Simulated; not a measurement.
These are CAM-B3LYP-D3(BJ)/def2-SVP // PBE-D3(BJ)/def2-SVP in values and carry that method's errors. Gas-phase values, no solvent. One relaxed conformer stands for a flexible species; it need not be the lowest.  In the def2 sets, heavy atoms carry core potentials.

Reference species: football cage [(HSn)11(methylSn)O14(OH)6]2+, six-coordinate site (charge +2, multiplicity 1).

| Quantity | Result |
|---|---|
| HOMO–LUMO gap | 8.02 eV |
| HOMO | -14.45 eV |
| LUMO | -6.44 eV |

After one change: the HOMO–LUMO gap drops by 1.00 eV; the HOMO rises by 1.05 eV; the LUMO increases by 0.06 eV.

**Question.** Name the change that produced these shifts. The new species is one of these.
(A) football cage [(HSn)11(allylSn)O14(OH)6]2+, six-coordinate site
(B) football cage [(HSn)11(benzylSn)O14(OH)6]2+, six-coordinate site
(C) football cage [(HSn)11(tert-butylSn)O14(OH)6]2+, six-coordinate site
(D) football cage [(HSn)11(isopropylSn)O14(OH)6]2+, six-coordinate site

**Answer.** C, football cage [(HSn)11(tert-butylSn)O14(OH)6]2+, six-coordinate site
